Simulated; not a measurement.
No5+, configuration [Rn] 5f11.

Method: Dirac Kohn-Sham, PBE, spin-unpolarised, spherical densities, point nucleus; open shells are shared between the two j in proportion to 2j + 1; computed with a radial shooting solver on a logarithmic mesh with Libxc functionals.

Energy parts (eV):
total: -1001551.80
kinetic: 1320649.99
electron-nucleus: -2667380.24
Hartree: 361003.12
exchange-correlation: -15824.66

Orbitals (lengths in bohr, moments of r in powers of bohr; <r^-3> diverges for s and p1/2; r(max) is where P^2 peaks):
orbital     occ.  eigenvalue (eV)       <r^4>    r(max)  <r^-3>  small-component weight
1s1/2          2        -150069.0   1.095e-07  0.006594       -                1.64e-01
2s1/2          2        -29246.77  0.00001404   0.04101       -                3.95e-02
2p1/2          2        -28270.42   7.769e-06   0.02829       -                3.96e-02
2p3/2          4        -21770.80  0.00001799   0.03864   51750                3.18e-02
3s1/2          2        -7664.125   0.0005001    0.1167       -                1.37e-02
3p1/2          2        -7225.150   0.0004166    0.1073       -                1.37e-02
3p3/2          4        -5687.127   0.0007651    0.1276   13450                1.14e-02
3d3/2          4        -5031.084   0.0004710   0.09731    2418                1.13e-02
3d5/2          6        -4741.162   0.0005552    0.1025    1738                1.07e-02
4s1/2          2        -2113.323    0.009670    0.2587       -                5.18e-03
4p1/2          2        -1910.672    0.009613    0.2539       -                5.07e-03
4p3/2          4        -1489.341     0.01641    0.2920    3756                4.18e-03
4d3/2          4        -1179.832     0.01622    0.2784   648.3                3.96e-03
4d5/2          6        -1106.143     0.01862    0.2888   451.6                3.76e-03
4f5/2          6        -698.3814     0.01688    0.2400   118.3                3.42e-03
4f7/2          8        -677.6635     0.01801    0.2444   109.0                3.34e-03
5s1/2          2        -541.9677      0.1538    0.5239       -                1.83e-03
5p1/2          2        -457.6916      0.1763    0.5340       -                1.72e-03
5p3/2          4        -346.3131      0.3036    0.6088   987.3                1.38e-03
5d3/2          4        -225.3006      0.4499    0.6410   148.0                1.16e-03
5d5/2          6        -208.8388      0.5243    0.6638   101.1                1.09e-03
6s1/2          2        -127.5417       3.210     1.080       -                4.79e-04
6p1/2          2        -100.8028       4.654     1.157       -                4.01e-04
6p3/2          4         -80.6117       8.638     1.349   171.7                2.95e-04
5f5/2    4.71429         -73.4944       1.940    0.7638   16.20                6.60e-04
5f7/2    6.28571         -70.7787       2.149    0.7788   14.59                6.32e-04

The highest occupied level is 5f7/2 at -70.779 eV. For comparison, the ionisation energy in NIST's Atomic Spectra Database is 74 eV (theoretical). In exact Kohn-Sham theory the highest level is minus the ionisation energy, but local and semilocal functionals leave it too shallow, through self-interaction and a potential that decays too fast; potentials with the right tail come closer. The density falls to 0.001 e/bohr^3 at r = 3.00 bohr. Summed over all electrons, <r^2> = 40.75 bohr^2, which gives a Langevin (diamagnetic) susceptibility term of -32.3 x 10^-6 cm^3/mol.

Beside tabulated values, note that spin-unpolarised runs miss the spin-polarisation part of the exchange energy of open shells.

Time and hardware: the run behind this took 0.34 s (wall time) on one thread (processor not recorded).
